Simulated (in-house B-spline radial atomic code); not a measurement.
Spin-orbit splittings of orbital energies (j = l + 1/2 less j = l - 1/2) and ratios of mean radii (lower j over upper j) along the 56-electron series, configuration [Kr] 4d10 4f10. Computed with an all-electron radial atomic-structure program (B-spline basis): Dirac-Hartree-Fock, average of the configuration, finite nuclei.

For ions that NIST doesn't list, the configuration is carried over from the isoelectronic series.

```json
{"ion": "Bh51+", "Z": "107", "splitting of 4f (eV)": "32.213", "radius ratio of 4f": "0.98281", "splitting of 3d (eV)": "367.84", "radius ratio of 3d": "0.94778", "splitting of 3p (eV)": "2043.67", "radius ratio of 3p": "0.83109"}
{"ion": "Hs52+", "Z": "108", "splitting of 4f (eV)": "?", "radius ratio of 4f": "?", "splitting of 3d (eV)": "?", "radius ratio of 3d": "?", "splitting of 3p (eV)": "?", "radius ratio of 3p": "?"}
{"ion": "Mt53+", "Z": "109", "splitting of 4f (eV)": "35.789", "radius ratio of 4f": "0.98215", "splitting of 3d (eV)": "401.04", "radius ratio of 3d": "0.9457", "splitting of 3p (eV)": "2273.51", "radius ratio of 3p": "0.82242"}
{"ion": "Ds54+", "Z": "110", "splitting of 4f (eV)": "37.682", "radius ratio of 4f": "0.98181", "splitting of 3d (eV)": "418.48", "radius ratio of 3d": "0.94465", "splitting of 3p (eV)": "2397.67", "radius ratio of 3p": "0.81792"}
{"ion": "Rg55+", "Z": "111", "splitting of 4f (eV)": "39.646", "radius ratio of 4f": "0.98146", "splitting of 3d (eV)": "436.51", "radius ratio of 3d": "0.94358", "splitting of 3p (eV)": "2528.58", "radius ratio of 3p": "0.81329"}
{"ion": "Cn56+", "Z": "112", "splitting of 4f (eV)": "?", "radius ratio of 4f": "?", "splitting of 3d (eV)": "?", "radius ratio of 3d": "?", "splitting of 3p (eV)": "?", "radius ratio of 3p": "?"}
{"ion": "Fl58+", "Z": "114", "splitting of 4f (eV)": "45.988", "radius ratio of 4f": "0.9804", "splitting of 3d (eV)": "494.21", "radius ratio of 3d": "0.94032", "splitting of 3p (eV)": "2965.35", "radius ratio of 3p": "0.79867"}
{"ion": "Mc59+", "Z": "115", "splitting of 4f (eV)": "?", "radius ratio of 4f": "?", "splitting of 3d (eV)": "?", "radius ratio of 3d": "?", "splitting of 3p (eV)": "?", "radius ratio of 3p": "?"}
{"ion": "Lv60+", "Z": "116", "splitting of 4f (eV)": "50.607", "radius ratio of 4f": "0.97968", "splitting of 3d (eV)": "535.83", "radius ratio of 3d": "0.93808", "splitting of 3p (eV)": "3298.23", "radius ratio of 3p": "0.78824"}
{"ion": "Ts61+", "Z": "117", "splitting of 4f (eV)": "53.039", "radius ratio of 4f": "0.97931", "splitting of 3d (eV)": "557.62", "radius ratio of 3d": "0.93694", "splitting of 3p (eV)": "3478.83", "radius ratio of 3p": "0.7828"}
{"ion": "Og62+", "Z": "118", "splitting of 4f (eV)": "55.555", "radius ratio of 4f": "0.97894", "splitting of 3d (eV)": "580.1", "radius ratio of 3d": "0.9358", "splitting of 3p (eV)": "3669.7", "radius ratio of 3p": "0.77721"}
```

Task: Fill in the row of Hs52+.

Result: splitting of 4f (eV): 33.966; radius ratio of 4f: 0.98248; splitting of 3d (eV): 384.16; radius ratio of 3d: 0.94675; splitting of 3p (eV): 2155.68; radius ratio of 3p: 0.82681.

Task: Fill in the row of Cn56+.

Result: splitting of 4f (eV): 41.684; radius ratio of 4f: 0.98111; splitting of 3d (eV): 455.13; radius ratio of 3d: 0.94251; splitting of 3p (eV): 2666.5; radius ratio of 3p: 0.80855.

Task: Fill in the row of Mc59+.

Result: splitting of 4f (eV): 48.258; radius ratio of 4f: 0.98004; splitting of 3d (eV): 514.69; radius ratio of 3d: 0.9392; splitting of 3p (eV): 3127.33; radius ratio of 3p: 0.79352.

Task: With what power of Z does the column «splitting of 4f (eV)» change over this range?

Result: A fit of the logarithm of its size against log Z from Z = 107 to 118 has slope 5.57. An unscreened hydrogenic electron would give 4 at low Z; screening makes the apparent power larger near the neutral end, and relativity raises it again at high Z.

Cost: 11 timed runs behind this took 0.56 to 2.9 s of wall time each (median 0.91 s), on one thread (processor not recorded).
